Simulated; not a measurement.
Values are calculated unless marked as measured or tabulated.
Q: These are the eigenvalues of the occupied orbitals of an atom or ion with whole-number occupations (eV). Code: a radial shooting solver on a logarithmic mesh with Libxc functionals. Model: scalar-relativistic Kohn-Sham, LDA (Slater exchange, Perdew-Wang correlation), spin-polarised, spherical densities, finite nucleus; Fermi nuclear charge, rms radius of each element as measured or else 0.836 A^(1/3) + 0.57 fm.

orbital  eigenvalue
1s up     -121741.3
1s down   -121741.0
2s up     -25137.45
2s down   -25131.40
2p up     -21311.07
2p down   -21305.73
3s up     -8374.739
3s down   -8370.544
3p up     -7307.192
3p down   -7302.666
3d up     -6417.930
3d down   -6412.248
4s up     -3862.490
4s down   -3848.260
4p up     -3472.586
4p down   -3458.613
4d up     -3120.193

Which element is it, and in what charge state? The configuration may be excited. Open shells, if any, are filled with parallel spins first.

A: Z = 93, neptunium, charge +53: Np53+ in [Kr] 4d4. The list shows which subshells hold electrons but not how many an open one holds; the 1s level, -4473.9 hartree, gives Z - s = 94.6 by -(Z - s)^2/2, which with screening and relativity narrows Z to a few neighbours, and the depths of the outer levels then fix element, charge and occupations together.

Cost: the run behind this took 2.8 s of wall time on one thread (processor not recorded).
